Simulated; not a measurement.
The gradient vanishes at this geometry of AlGaH4.

```xyz
6

Al     0.0000     0.0000    -1.2872
Ga     0.0000     0.0000     1.2759
H      1.3656     0.0000    -2.1275
H     -1.3656     0.0000    -2.1275
H      1.3402     0.0000     2.1331
H     -1.3402     0.0000     2.1331
```
Charge 0, spin multiplicity 1.

Q: A frequency calculation with PBE/def2-TZVP, restricted follows. What does it show?

A: First-order saddle, 190i cm⁻¹. Vibrational wavenumbers (cm⁻¹): 190i, 271, 282, 433, 452, 546, 720, 776, 1831, 1847, 1854, 1864. The lowest imaginary mode moves mainly H6, H5, H4, H3. Stepping along it and relaxing lowers the energy by 11.45 kJ/mol: the network is kept, and the end is three-dimensional, 5 bonds (1 Al with 3 neighbours, 1 Ga with 3 neighbours), SMILES [AlH2][GaH2] (that point against this one: Al–Ga 2.52 against 2.56 Å; H–Al–Ga–H torsions 90° against 0/180°), and the point group is then C2v (minimum). Another start of this set ends 5.02 kJ/mol lower than the final point (three-dimensional, 5 bonds (1 Al with 4 neighbours, 1 Ga with 2 neighbours); Cs).
